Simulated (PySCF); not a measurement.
## Electron correlation in At⁻ (astatine, charge -1)

Starting occupation: [Rn]. Calculation: PySCF 2.14, in x2c-SVPall-2c with one added diffuse shell each of s, p type (8s12p7d2f, 93 functions); X2C-1e with screened-nucleus spin-orbit coupling, Gaussian nucleus. Frozen: [Kr] 4d10 4f14; 26 electrons correlated; the 22 highest virtual spinors left out.

MP2 pair energies summed by pair of shells (mhartree):

```json
{"pair": "5d3/2-5d5/2", "energy": "-95.38", "share (%)": "21.3"}
{"pair": "5d5/2-5d5/2", "energy": "-70.92", "share (%)": "15.8"}
{"pair": "5d3/2-5d3/2", "energy": "-31.82", "share (%)": "7.1"}
{"pair": "6p3/2-6p3/2", "energy": "-31.48", "share (%)": "7.0"}
{"pair": "6p1/2-6p3/2", "energy": "-28.70", "share (%)": "6.4"}
{"pair": "5d5/2-6p3/2", "energy": "-23.32", "share (%)": "5.2"}
{"pair": "5d5/2-6s1/2", "energy": "-21.50", "share (%)": "4.8"}
{"pair": "5d3/2-6s1/2", "energy": "-14.20", "share (%)": "3.2"}
{"pair": "5d3/2-6p3/2", "energy": "-14.19", "share (%)": "3.2"}
{"pair": "5d5/2-6p1/2", "energy": "-12.88", "share (%)": "2.9"}
{"pair": "6p3/2-6s1/2", "energy": "-12.11", "share (%)": "2.7"}
{"pair": "5d5/2-5p3/2", "energy": "-11.44", "share (%)": "2.6"}
{"pair": "5p3/2-5p3/2", "energy": "-9.54", "share (%)": "2.1"}
{"pair": "5d3/2-6p1/2", "energy": "-8.82", "share (%)": "2.0"}
{"pair": "5p1/2-5p3/2", "energy": "-7.83", "share (%)": "1.7"}
{"pair": "5d3/2-5p3/2", "energy": "-7.39", "share (%)": "1.7"}
{"pair": "6p1/2-6p1/2", "energy": "-6.89", "share (%)": "1.5"}
{"pair": "6p1/2-6s1/2", "energy": "-5.39", "share (%)": "1.2"}
{"pair": "5d5/2-5p1/2", "energy": "-4.71", "share (%)": "1.1"}
{"pair": "5d5/2-5s1/2", "energy": "-4.56", "share (%)": "1.0"}
{"pair": "6s1/2-6s1/2", "energy": "-3.60", "share (%)": "0.8"}
{"pair": "5d3/2-5p1/2", "energy": "-3.14", "share (%)": "0.7"}
{"pair": "5d3/2-5s1/2", "energy": "-2.90", "share (%)": "0.6"}
{"pair": "5p3/2-6s1/2", "energy": "-2.25", "share (%)": "0.5"}
{"pair": "5p3/2-6p1/2", "energy": "-2.12", "share (%)": "0.5"}
{"pair": "5p1/2-5p1/2", "energy": "-1.98", "share (%)": "0.4"}
{"pair": "5p3/2-5s1/2", "energy": "-1.92", "share (%)": "0.4"}
{"pair": "5p3/2-6p3/2", "energy": "-1.88", "share (%)": "0.4"}
{"pair": "5s1/2-5s1/2", "energy": "-1.11", "share (%)": "0.2"}
{"pair": "5p1/2-5s1/2", "energy": "-0.89", "share (%)": "0.2"}
```

Total MP2 correlation energy: -447.56 mhartree.

This basis was not built for core-valence correlation, so the inner-shell part is incomplete.
